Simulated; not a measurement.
Reactions of C$_{2}$H$_{5}$GeNO, SMILES `[OH][GeH2][C]1=CN1`.

Program: an electronic-structure code. Geometries: PBE0-D4/def2-TZVP. ΔE: electronic, gas phase. CCSD(T)/CBS adds triple-zeta CCSD(T) − MP2 to the extrapolated MP2 energy (def2 sets, frozen cores). This one scheme is used for every species. DFT in def2-TZVPP. For Ge, Se outer-core shells are correlated without core-valence functions, which leaves a few kJ/mol of doubt a bond. Scalar relativity is left out up to krypton. Each species was taken in one conformer, which may not be the lowest.

| reaction | CCSD(T)/CBS(def2) (kJ/mol) |
| --- | --- |
| `[OH][GeH2][C]1=CN1` + H₂S → `[OH][GeH2][SH]` + `C1=CN1` | -36 |
| `[OH][GeH2][C]1=CN1` + `SS` → `[OH][GeH2][S]S` + `C1=CN1` | ? |
| `[OH][GeH2][C]1=CN1` + `C[SeH]` → `C[Se][GeH2][OH]` + `C1=CN1` | ? |
| `[OH][GeH2][C]1=CN1` + H–F → `[OH][GeH2][F]` + `C1=CN1` | -51 |
| `[OH][GeH2][C]1=CN1` + `N[SiH3]` → `[OH][GeH2][NH][SiH3]` + `C1=CN1` | -13 |
| `[OH][GeH2][C]1=CN1` + CH₄ → `CC1=CN1` + `[OH][GeH3]` | 41 |

(1) Fill in the missing values. (An estimate is asked.)

Largest T1 diagnostic: 0.012, for `[OH][GeH2][S]S`.

Answers

(1) The calculation gave: `[OH][GeH2][C]1=CN1` + `SS` → `[OH][GeH2][S]S` + `C1=CN1`: -38.8 kJ/mol; `[OH][GeH2][C]1=CN1` + `C[SeH]` → `C[Se][GeH2][OH]` + `C1=CN1`: -50.2 kJ/mol.

Wall times of runs on species here (2 to 11 atoms): PBE0-D4/def2-TZVPP single point (15 runs), 0.15 to 11 s each; PBE0-D4/def2-TZVP vibrational analysis (12 runs), 1.2 s to 4.6 min each. They ran on 2 to 4 threads of various AMD EPYC, Arm Neoverse and Intel Xeon processors (where recorded). Some hosts were shared with other jobs. The program was a development build.
